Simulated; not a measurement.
Isolated molecules relaxed with PBE0-D4/def2-TZVP; ΔE leaves out vibrations. CBS: MP2 limit from def2 TZ/QZ plus the TZ coupled-cluster correction, frozen cores. This one scheme is used for every species. Functionals use def2-TZVPP. B3LYP here is the variant with VWN-RPA as its local correlation; programs differ in this. Elements past krypton have def2 core potentials. For Hf outer-core shells are correlated without core-valence functions, which leaves a few kJ/mol of doubt a bond. One conformer a species, not always the lowest.

Reaction (ligand exchange at the Si–C bond): `[SiH3]C1BN1` + `[OH][Hf]([Cl])([Cl])[Cl]` → `[SiH3][O][Hf]([Cl])([Cl])[Cl]` + `B1CN1`

`[SiH3]C1BN1`:

```xyz
10

Si    0.630   -1.253    0.324
C    -0.329    0.064   -0.580
B    -1.150    1.163    0.188
N     0.018    1.493   -0.376
H     2.013   -1.418   -0.211
H     0.744   -0.886    1.763
H    -0.067   -2.562    0.202
H    -0.636   -0.186   -1.599
H    -2.069    1.548    0.824
H     0.845    2.037   -0.535
```

`[OH][Hf]([Cl])([Cl])[Cl]`:

```xyz
6

O     0.505   -1.041    0.923
Hf   -0.137    0.282   -0.250
Cl    1.629    1.678   -0.877
Cl   -1.042   -0.743   -2.145
Cl   -1.786    1.536    0.833
H     0.832   -1.711    1.516
```

`[SiH3][O][Hf]([Cl])([Cl])[Cl]`:

Cartesian coordinates in Å:
```
Si 1.200 0.805 1.151
O 0.129 0.084 0.122
Hf -1.105 -0.742 -1.061
Cl -2.910 0.707 -1.372
Cl -0.025 -1.149 -3.089
Cl -1.821 -2.745 -0.099
H 1.143 0.113 2.462
H 0.825 2.231 1.310
H 2.563 0.696 0.576
```

`B1CN1`:

Z-matrix (Å, degrees):
```
C
N 1 1.467
B 1 1.562 2 52.5
H 1 1.090 2 116.6 3 110.6
H 1 1.090 2 116.6 3 -110.6
H 2 1.002 1 135.2 3 180.0
H 3 1.183 1 155.2 2 -180.0
```

```tsv
level	ΔE (kJ/mol)
r2SCAN-D4	-112.7
PBE	-102.4
B3LYP	-118.7
HF/def2-SVP	-125.7
```

Question: What does CCSD(T)/CBS give? (Best estimate.)

Answer: the program gave: -116.3 kJ/mol. The listed levels differ from it by 3.6, 13.9, -2.4, -9.4 kJ/mol.

Largest T1 diagnostic among the species: 0.014.

In def2-TZVPP, CCSD(T) changes the Hartree–Fock value by +16.0 kJ/mol (the triples alone add +2.5 kJ/mol) and MP2 changes it by +15.0 kJ/mol. From BLYP to BHLYP (50 % exact exchange), in def2-TZVPP and without D4, ΔE moves by −9.8 kJ/mol.

CCSD(T)/CBS has its own doubt, a few kJ/mol and more with outer-core shells, so smaller differences from it don't rank the levels.

Wall-clock times of runs on species here (6 to 10 atoms): PBE0-D4/def2-TZVPP single point (4 runs), 1.1 to 6 s each on 2 to 4 threads, plus one NVIDIA H100 GPU for one of the runs; r2SCAN-D4/def2-TZVPP single point (4 runs), 1.4 to 7.5 s each on 2 to 4 threads, plus one NVIDIA H100 GPU for one of the runs; PBE0-D4/def2-TZVP relaxation (4 runs), 7 to 36 s each on 2 to 4 threads, plus one NVIDIA H100 GPU for one of the runs; PBE0-D4/def2-TZVP vibrational analysis (4 runs), 29 s to 2.4 min each on 2 to 4 threads, plus one NVIDIA H100 GPU for one of the runs. They ran on various AMD EPYC, Arm Neoverse and Intel Xeon processors. The hosts and some GPUs were shared, and the program was a development build.
